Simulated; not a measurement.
Relaxation path of GeCl2(OH)2 (start shape: square planar, trans Cl/O, Cl/O). Calculation: PBE/def2-TZVP, restricted.

```xyz
7

Ge    -0.2698    -0.2698     0.0000
O      1.5636    -0.2698     0.0000
H      1.9735    -0.2698     0.8791
O     -0.2698     1.5636     0.0000
H     -0.2698     1.9735    -0.8791
Cl    -2.4580    -0.2698     0.0000
Cl    -0.2698    -2.4580     0.0000
```
Charge 0, spin multiplicity 1.

Energy above the end point at the optimiser's evaluations (trial steps that it rejected included):

(evaluation, kcal/mol): (1, 57.70); (2, 56.26); (3, 51.49); (5, 32.24); (6, 21.22); (7, 9.70); (8, 2.77); (9, 0.45); (10, 0.28); (12, 0.00); (13, 0.00); (14, 0.00)

Distances along the way (Å):

```tsv
evaluation	Ge1–O4	Ge1–O2	Ge1–Cl6
1	1.83	1.83	2.19
3	1.82	1.82	2.22
6	1.80	1.80	2.20
8	1.77	1.77	2.17
11	1.78	1.78	2.16
14	1.77	1.77	2.16
```

Outcome: the intended bonds are there, in a shape that is tetrahedral; minimum (C2).
